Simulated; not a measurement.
Total energies of AlMe2(NH2) (C2H8AlN) from the program at r2SCAN-D4/def2-TZVPD, gas phase (1 Eh = 27.2114 eV = 2625.5 kJ/mol). The reference geometry is relaxed at PBE-D4/def2-SVP.

```tsv
state	geometry	energy (Eh)
charge 0 singlet	reference	-378.21686
charge -1 doublet	reference	-378.19595
free Al atom (doublet)	–	-242.33061
free C atom (triplet)	–	-37.83299
free H atom (doublet)	–	-0.49993
free N atom (quartet)	–	-54.58108
```

Task: Work out the vertical electron affinity, to the doublet.

Result: E(charge 0 singlet) − E(charge -1 doublet) = -378.21686 − (-378.19595) = -0.02091 Eh = -0.57 eV; negative, so the extra electron isn't bound.

Task: What is the binding energy per atom against free atoms?

Result: Atoms: 1 × (-242.33061) + 2 × (-37.83299) + 8 × (-0.49993) + 1 × (-54.58108) = -376.57711 Eh. Binding: -376.57711 − (-378.21686) = 1.63975 Eh = 44.62 eV, or 3.72 eV for each of 12 atoms (no zero-point energy, no counterpoise term).

At r2SCAN-D4/def2-TZVPD the highest occupied level of the charge -1 doublet lies above zero (up to 1.78 eV). By energy differences it is unbound by 0.57 eV (vertical, against the charge 0 singlet, at r2SCAN-D4/def2-TZVPD) and held by the finite basis.

Timing: of two timed runs behind this (r2SCAN-D4/def2-TZVPD single point; inputs of 12 atoms), the shorter took 3.6 s of wall time and the longer 11 s, on 4 threads of Arm Neoverse V2. Launch command: `dft run in.yaml --threads 4 --pin off --events-out ev --progress --plain --max-ram 3916MiB`. The hosts were shared with other jobs. The program was a development build.
